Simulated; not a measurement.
Total energies of MoCp(NO)2(CN) (C₆H₅MoN₃O₂) from the program at BLYP-D4/def2-TZVP, gas phase (1 Eh = 27.2114 eV = 2625.5 kJ/mol). The reference geometry is relaxed at PBE-D4/def2-SVP.

| state | geometry | energy (Eh) |
| --- | --- | --- |
| charge 0 singlet | reference | -614.69182 |
| charge 1 doublet | reference | -614.38593 |
| charge -1 doublet | reference | -614.75423 |
| charge 0 triplet | relaxed at PBE-D4/def2-SVP | -614.64032 |
| free Mo atom (septet) | – | -68.06664 |
| free C atom (triplet) | – | -37.84656 |
| free H atom (doublet) | – | -0.49755 |
| free N atom (quartet) | – | -54.58940 |
| free O atom (triplet) | – | -75.08514 |

In the def2 sets Mo takes a core potential; there is no spin–orbit coupling. Single mean-field runs in def2-TZVP are fitted with def2-universal-jkfit.

(1) Work out the vertical ionisation energy to the doublet.

(2) Work out the vertical electron affinity, to the doublet.

(3) Give the fundamental gap IE − EA, the Mulliken electronegativity (IE + EA)/2 and the hardness (IE − EA)/2.

(4) Which of the charge 0 states is lowest, and how far above it are the others?

(5) What is the binding energy per atom against free atoms?

(1) E(charge 1 doublet) − E(charge 0 singlet) = -614.38593 − (-614.69182) = 0.30589 Eh = 8.32 eV. For comparison, −ε of the highest occupied level is 5.81 eV at this level, 2.51 eV less.

(2) E(charge 0 singlet) − E(charge -1 doublet) = -614.69182 − (-614.75423) = 0.06241 Eh = 1.70 eV. The basis lacks diffuse functions, which makes affinities too small.

(3) From the values in Eh: IE − EA = 0.30589 − 0.06241 = 0.24348 Eh = 6.63 eV; (IE + EA)/2 = 5.01 eV; (IE − EA)/2 = 3.31 eV. The HOMO–LUMO gap of the same run is 1.59 eV, 5.04 eV smaller than the fundamental gap.

(4) The singlet. triplet: -614.64032 − (-614.69182) = 0.05150 Eh = 135.2 kJ/mol.

(5) Atoms: 1 × (-68.06664) + 6 × (-37.84656) + 5 × (-0.49755) + 3 × (-54.58940) + 2 × (-75.08514) = -611.57223 Eh. Binding: -611.57223 − (-614.69182) = 3.11959 Eh = 84.89 eV, or 4.99 eV for each of 17 atoms (no zero-point energy, no counterpoise term).

The restricted singlet is unstable towards broken spin symmetry in Hartree–Fock (as tested in another run); at BLYP-D4/def2-TZVP this wasn't settled. At BLYP-D4/def2-TZVP the highest occupied level of the charge -1 doublet lies above zero (up to 0.99 eV). By energy differences its removal costs 1.70 eV (vertical, to the charge 0 singlet, at BLYP-D4/def2-TZVP); self-interaction error and the lack of diffuse functions both raise the level.

Timing: 4 timed runs behind this (BLYP-D4/def2-TZVP single point; inputs of 17 atoms) took 3 to 4.8 s of wall time each, on one NVIDIA H100 GPU, with 2 threads of AMD EPYC 7R13. Launch command: `dft run in.yaml --threads 2 --pin off --events-out ev --progress --plain --max-ram 22528MiB --backend cuda --devices 0, --max-vram 18GiB`. The hosts and some GPUs were shared, and the program was a development build.
